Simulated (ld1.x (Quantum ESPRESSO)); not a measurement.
## Plane-wave convergence, TM potential for manganese

Mn (Z = 25), norm-conserving Troullier–Martins (Kleinman–Bylander form), made with ld1.x (Quantum ESPRESSO) 7.5 (PBEsol, scalar-relativistic). Core [Ne] 3s2, reference 3p6 3d5 4s1 4p0 (charge +1). Waves: 4s (bound): rc 2.15 bohr; 3d (bound): rc 1.20 bohr; 3p (bound): rc 1.05 bohr. Local part: the p channel. Core correction: a·sin(br)/r model core inside 0.75 bohr.

The pseudo-atom Hamiltonian at the reference potential is diagonalised in spherical Bessel functions j_l(qr) that vanish at 20 bohr, with q² up to the cutoff. All-electron valence levels (Ry): 4s -0.8730, 3d -1.0976, 3p -4.6102, 4p -0.5259.

**Question.** How do the lowest levels (Ry) of each channel move with the cutoff, and are there ghosts?

**Answer.**

```
cutoff (Ry)     s #1     s #2     d #1     p #1     p #2     f #1  Σ f·Δε (mRy)
          8  -1.3580  -0.8647  -0.2532  -2.2371  -0.3532  -0.0552       18469.6
         15  -4.2728  -0.8708  -0.2849  -3.4985  -0.4434  -0.0553       10736.3
         21  -5.6028  -0.8727  -0.3209  -4.0176  -0.4794  -0.0553        7440.0
         30  -6.0727  -0.8729  -0.3732  -4.4449  -0.5117  -0.0553        4614.2
         45  -6.2031  -0.8730  -0.5189  -4.5970  -0.5255  -0.0553        2973.4
         60  -6.2076  -0.8730  -0.7231  -4.6074  -0.5270  -0.0553        1889.7
         80  -6.2092  -0.8730  -0.9322  -4.6081  -0.5271  -0.0553         840.3
        100  -6.2114  -0.8730  -1.0535  -4.6096  -0.5272  -0.0553         224.8
        140  -6.2119  -0.8730  -1.0967  -4.6102  -0.5272  -0.0553           5.1
        200  -6.2120  -0.8730  -1.0975  -4.6103  -0.5272  -0.0553           0.8
        260  -6.2120  -0.8730  -1.0976  -4.6103  -0.5272  -0.0553           0.3
        400  -6.2120  -0.8730  -1.0976  -4.6103  -0.5272  -0.0553           0.0
```

Result: ghost state, extra bound levels that the all-electron valence spectrum of the same l lacks: s at -84.5 eV (a true bound ghost makes a file unfit for plane-wave use); 10 mRy is reached at 140 Ry and 1 mRy at 200 Ry.

Cost: the run behind this took 3.2 s of wall time on one thread (processor not recorded).
